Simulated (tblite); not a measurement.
Species: C5H9Cl2FSi.
Z-matrix (Å and degrees, GFN2-xTB geometry), rows numbered from 1:
```
F 
C   1  1.3724
C   2  1.5242  1  109.01
Cl  3  1.7812  2  108.10  1   169.64
C   3  1.5279  2  112.83  1   -67.18
Cl  5  1.7987  3  109.27  2   -64.08
C   5  1.4981  3  112.98  2   173.12
C   7  1.5396  5  116.12  3   -82.18
Si  8  1.8831  7   66.26  5  -114.91
H   2  1.0938  1  107.41  3  -120.68
H   2  1.0939  1  107.25  3   120.49
H   3  1.0947  2  109.49  1    53.53
H   5  1.0942  3  107.83  2    50.33
H   7  1.0848  5  111.86  3    52.18
H   8  1.0807  7  115.59  9  -114.79
H   8  1.0820  7  115.41  9   112.96
H   9  1.4496  7  117.06  8  -103.66
H   9  1.4490  7  117.07  8   105.29
```

All values are computed: GFN2-xTB (tblite) harmonic vibrations without scaling, gas phase. The method is semi-empirical: single wavenumbers can be off by several per cent or more. Modes of hydrogen on silicon can be 10 to 20 % off. One conformer, not necessarily the lowest.

Harmonic wavenumbers (cm⁻¹): 50.1, 52.9, 81.2, 112.2, 145.2, 176.8, 190.8, 255.7, 349.5, 357.5, 411.5, 442.0, 473.1, 503.6, 541.8, 685.5, 709.9, 721.5, 737.0, 760.4, 791.5, 887.6, 925.5, 995.4, 1029.2, 1046.1, 1054.0, 1080.4, 1103.7, 1153.3, 1166.3, 1187.1, 1204.1, 1226.8, 1269.4, 1313.7, 1331.2, 1436.7, 1438.1, 2382.2, 2392.6, 2932.7, 2935.0, 2962.7, 2969.3, 3027.5, 3056.7, 3073.0.

A = 1251, B = 606.1, C = 586.1 MHz; mass 185.983 u (most abundant isotopes); point group C1, symmetry number 1.

**Question.** What is the zero-point energy?

**Answer.** ½Σν̃ = 27565 cm⁻¹ = 78.81 kcal/mol.

**Question.** Give the ideal-gas entropy at 500 K and 1 bar in the rigid-rotor, harmonic-oscillator model (classical rotation).

**Answer.** Translation 44.16, rotation 32.50, vibration 56.47: S = 133.1 cal/(mol K).

**Question.** And Cp and H(500 K) − H(0)?

**Answer.** Cp = 59.91 cal/(mol K), of which vibrations give 51.96 (their classical limit is 48 R = 95.4); H(500 K) − H(0) = 18.07 kcal/mol without the zero-point energy, 14.10 from vibrations.

**Question.** What must be added to the electronic energy to get the Gibbs energy at 500 K and 1 bar?

**Answer.** ZPE + [H(500 K) − H(0)] − T·S = 78.81 + 18.07 − 66.56 = 30.32 kcal/mol.

**Question.** How do the functions run with temperature in this model?

**Answer.** 
```json
{"T (K)": "150", "S (cal/(mol K))": "84.0", "Cp (cal/(mol K))": "26.1", "H − H(0) (kcal/mol)": "2.60", "G − H(0) (kcal/mol)": "-10.00", "ln q(vib)": "3.80"}
{"T (K)": "250", "S (cal/(mol K))": "99.9", "Cp (cal/(mol K))": "36.9", "H − H(0) (kcal/mol)": "5.75", "G − H(0) (kcal/mol)": "-19.22", "ln q(vib)": "6.89"}
{"T (K)": "298.15", "S (cal/(mol K))": "106.8", "Cp (cal/(mol K))": "42.1", "H − H(0) (kcal/mol)": "7.65", "G − H(0) (kcal/mol)": "-24.20", "ln q(vib)": "8.34"}
{"T (K)": "400", "S (cal/(mol K))": "120.6", "Cp (cal/(mol K))": "52.0", "H − H(0) (kcal/mol)": "12.46", "G − H(0) (kcal/mol)": "-35.79", "ln q(vib)": "11.35"}
{"T (K)": "600", "S (cal/(mol K))": "144.6", "Cp (cal/(mol K))": "66.2", "H − H(0) (kcal/mol)": "24.39", "G − H(0) (kcal/mol)": "-62.39", "ln q(vib)": "17.02"}
{"T (K)": "900", "S (cal/(mol K))": "174.1", "Cp (cal/(mol K))": "78.8", "H − H(0) (kcal/mol)": "46.32", "G − H(0) (kcal/mol)": "-110.37", "ln q(vib)": "24.78"}
```

q(vib) and H(0) count from the zero-point level.

**Question.** Which modes carry the vibrational entropy at 500 K?

**Answer.** 50.1 cm⁻¹: 5.84; 52.9 cm⁻¹: 5.73; 81.2 cm⁻¹: 4.88; 112.2 cm⁻¹: 4.24; 145.2 cm⁻¹: 3.74; 176.8 cm⁻¹: 3.35 cal/(mol K); the other 42 give 28.69 together.

Hindered rotation and anharmonicity are outside this model. Other conformers, if any are populated, would add a mixing term that is left out. The structure is chiral; the term R ln 2 for an equal mix with its mirror image is left out.

Cost: the GFN2-xTB harmonic vibrations run behind this (18 atoms in its input) took 1.6 s of wall time on one thread of Arm Neoverse N1. The host was shared, so the time is rough.
